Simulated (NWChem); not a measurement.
```
              SMILES    formula  geometry optimised at
-  -----------------  ---------  ---------------------
A  [In]([F])([I])[F]      InIF2          PBE0/def2-SVP
B      Cl[Te]O[SiH3]  SiH3TeOCl          PBE0/def2-SVP
C  [SiH3][O][Cd][Cl]  CdSiH3OCl          PBE0/def2-SVP
D    [F][In]([F])[F]       InF3          PBE0/def2-SVP
```

Problem. Rank by vertical ionisation energy (ΔSCF), lowest first, as NWChem gives it at CAM-B3LYP/def2-SVP; def2 core potentials past Kr. Flexible species stand in one conformer each, which need not be the lowest.

Solution. B (8.67 eV), C (10.39 eV), A (10.85 eV), D (13.78 eV)
